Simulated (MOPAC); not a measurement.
A run for MOPAC: PM3 on BFH2 (SMILES BF), a single point at the pyramidal geometry the molecule has in a B3LYP-D3(BJ)/def2-TZVP complex, with its partner removed. The free molecule is planar.

```
PM3 1SCF PRECISE CHARGE=0 THREADS=1
BFH2

B     -0.12648168 1    -0.37308079 1     1.43733706 1
F      0.93690420 1     0.37918232 1     0.92206819 1
H     -1.22100995 1     0.09350058 1     1.20949699 1
H     -0.02571032 1    -1.56617162 1     1.25309006 1
```

Output:

```
*******************************************************************************
 **                                                                           **
 **                              MOPAC v23.2.5                                **
 **                                                                           **
 *******************************************************************************
 ** MOPAC's Digital Object Identifier: https://doi.org/10.5281/zenodo.6511958 **
 **                                                                           **
 ** Please cite the open-source release paper for use of this MOPAC version:  **
 ** J. E. Moussa and J. J. P. Stewart (2026)                                  **
 ** MOPAC: An open-source semiempirical molecular orbital program             **
 ** J. Open Source Softw., 11(119), 8025, https://doi.org/10.21105/joss.08025 **
 *******************************************************************************

                              PM3 CALCULATION RESULTS

 *******************************************************************************
 *  PM3        - The PM3 Hamiltonian to be used
 *
 *
 *
 *                 CHARGE ON SYSTEM = 0
 *
 *
 *
 *  PRECISE    - TIGHTER CRITERIA TO BE USED
 *  1SCF       - DO 1 SCF AND THEN STOP
 *  THREADS=1  - MULTI-THREADING NOT USED
 *  T=         - A TIME OF 172800.0 SECONDS REQUESTED
 *  DUMP=N     - RESTART FILE WRITTEN EVERY 7200.0 SECONDS REQUESTED
 *******************************************************************************
PM3 1SCF PRECISE CHARGE=0 THREADS=1
 BFH2

   ATOM   CHEMICAL          X               Y               Z
  NUMBER   SYMBOL      (ANGSTROMS)     (ANGSTROMS)     (ANGSTROMS)

     1       B         -0.12648168  *  -0.37308079  *   1.43733706  *
     2       F          0.93690420  *   0.37918232  *   0.92206819  *
     3       H         -1.22100995  *   0.09350058  *   1.20949699  *
     4       H         -0.02571032  *  -1.56617162  *   1.25309006  *



          CARTESIAN COORDINATES

    NO.       ATOM           X           Y           Z

     1         B         -0.1265     -0.3731      1.4373
     2         F          0.9369      0.3792      0.9221
     3         H         -1.2210      0.0935      1.2095
     4         H         -0.0257     -1.5662      1.2531

  H: (PM3): J. J. P. STEWART, J. COMP. CHEM. 10, 209 (1989).
  B: (PM3): J. J. P. STEWART, J. MOL. MOD., 10, 155-164 (2004)
  F: (PM3): J. J. P. STEWART, J. COMP. CHEM. 10, 209 (1989).

           Empirical Formula: H2 B F  =     4 atoms



      MOLECULAR POINT GROUP   :   Cs


      RHF CALCULATION, NO. OF DOUBLY OCCUPIED LEVELS = 6


 -------------------------------------------------------------------------------
 PM3 1SCF PRECISE CHARGE=0 THREADS=1
 BFH2



     1SCF WAS SPECIFIED, SO BFGS WAS NOT USED
     SCF FIELD WAS ACHIEVED


                              PM3 CALCULATION
                                                       MOPAC v23.2.5 Linux




          FINAL HEAT OF FORMATION =        -51.23989 KCAL/MOL =    -214.38770 KJ/MOL


          COSMO AREA              =         65.03 SQUARE ANGSTROMS
          COSMO VOLUME            =         46.87 CUBIC ANGSTROMS

          IONIZATION POTENTIAL    =         12.581277 EV
          HOMO LUMO ENERGIES (EV) =        -12.581 -0.302
          NO. OF FILLED LEVELS    =          6
          MOLECULAR WEIGHT        =         31.8242         POINT GROUP:  Cs

          MOLECULAR DIMENSIONS (Angstroms)

            Atom       Atom       Distance
            H     3    F     2     2.19564
            H     4    H     3     1.81017
            H     3    B     1     0.30145


          SCF CALCULATIONS        =          1





   ATOM   CHEMICAL          X               Y               Z
  NUMBER   SYMBOL      (ANGSTROMS)     (ANGSTROMS)     (ANGSTROMS)

     1       B         -0.12648168  *  -0.37308079  *   1.43733706  *
     2       F          0.93690420  *   0.37918232  *   0.92206819  *
     3       H         -1.22100995  *   0.09350058  *   1.20949699  *
     4       H         -0.02571032  *  -1.56617162  *   1.25309006  *

                             CARTESIAN COORDINATES

   1    B       -0.126481680    -0.373080790     1.437337060
   2    F        0.936904200     0.379182320     0.922068190
   3    H       -1.221009950     0.093500580     1.209496990
   4    H       -0.025710320    -1.566171620     1.253090060


           Empirical Formula: H2 B F  =     4 atoms



      MOLECULAR POINT GROUP   :   Cs


                  EIGENVALUES
 -26.48272 -20.58597 -18.41351 -17.25684 -16.37230 -12.58128  -0.30218   2.87949
   3.46013   3.78238


              NET ATOMIC CHARGES AND DIPOLE CONTRIBUTIONS

  ATOM NO.   TYPE          CHARGE      No. of ELECS.   s-Pop       p-Pop
    1          B          -0.068882        3.0689     1.12706     1.94183
    2          F          -0.088671        7.0887     1.61759     5.47108
    3          H           0.078780        0.9212     0.92122
    4          H           0.078773        0.9212     0.92123
 DIPOLE           X         Y         Z       TOTAL
 POINT-CHG.    -0.829    -0.595     0.064     1.023
 HYBRID         0.319     0.242     0.479     0.624
 SUM           -0.510    -0.353     0.542     0.824


          ATOMIC ORBITAL ELECTRON POPULATIONS

     Atom    s        px        py        pz
    1  B   1.12706   0.82272   0.90457   0.21454
    2  F   1.61759   1.80093   1.88739   1.78276
    3  H   0.92122
    4  H   0.92123

 **********************
 *                    *
 * JOB ENDED NORMALLY *
 *                    *
 **********************




 == MOPAC DONE ==
```

The run finished.

Cost: roughly 0.010 core-seconds.
